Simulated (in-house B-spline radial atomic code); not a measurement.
Configurations of the seaborgium ion Sg⁴⁺, with energies counted from [Rn] 5f14 (6d3/2)2. Method: Dirac-Hartree-Fock, average of each configuration as written, Fermi nucleus of rms radius 5.96664 fm. Calculated with an all-electron radial atomic-structure program (B-spline basis). Energies include first-order Breit, QED and recoil terms.

Occupations are held fixed; configurations that lie above the ionisation limit could autoionise.

```json
{"configuration": "[Rn] 5f14 (6d3/2)1 (6d5/2)1", "E - E(ref) (eV)": "1.7658", "highest orbital": "6d5/2", "its <r> (bohr)": "1.93"}
{"configuration": "[Rn] (5f5/2)6 (5f7/2)7 (6d3/2)2 9s1", "E - E(ref) (eV)": "61.12", "highest orbital": "9s1/2", "its <r> (bohr)": "7.186"}
{"configuration": "[Xe] 4f14 5d10 5f14 6s2 (6p1/2)2 (6p3/2)3 (6d3/2)2 (9p1/2)1", "E - E(ref) (eV)": "67.949", "highest orbital": "9p1/2", "its <r> (bohr)": "7.876"}
{"configuration": "[Xe] 4f14 5d10 5f14 6s2 (6p1/2)1 (6p3/2)4 (6d5/2)2 (8p3/2)1", "E - E(ref) (eV)": "93.567", "highest orbital": "8p3/2", "its <r> (bohr)": "5.531"}
{"configuration": "[Xe] (4f5/2)6 (4f7/2)7 5d10 5f14 6s2 6p6 (6d5/2)2 (7f5/2)1", "E - E(ref) (eV)": "801.8", "highest orbital": "7f5/2", "its <r> (bohr)": "6.244"}
```

Q: Order these further configurations by energy, lowest first.
A. [Xe] (4f5/2)6 (4f7/2)7 5d10 5f14 6s2 6p6 (6d3/2)2 (10p3/2)1
B. [Rn] 5f14 (5g9/2)1 (6d3/2)1
C. [Xe] (4f5/2)5 (4f7/2)8 5d10 5f14 6s2 6p6 (6d3/2)1 (6d5/2)1 (7g7/2)1
D. [Rn] (5f5/2)5 (5f7/2)8 (6d3/2)2 (9g7/2)1
E. [Xe] 4f14 5d10 5f14 6s2 (6p1/2)2 (6p3/2)3 (6d3/2)1 (6d5/2)1 (7p1/2)1

A: B (32.054 eV), E (47.253 eV), D (75.187 eV), A (802.9 eV), C (831.85 eV).

Q: How far above the reference does [Xe] (4f5/2)5 (4f7/2)8 5d10 5f14 (5g7/2)1 6s2 6p6 (6d3/2)2 lie?

A: 822.96 eV; its least bound orbital is 5g7/2 with <r> = 5.384 bohr.

Cost: 12 timed runs behind this needed 2.8 to 6.5 s of wall time each (median 3.1 s), on one thread (processor not recorded).
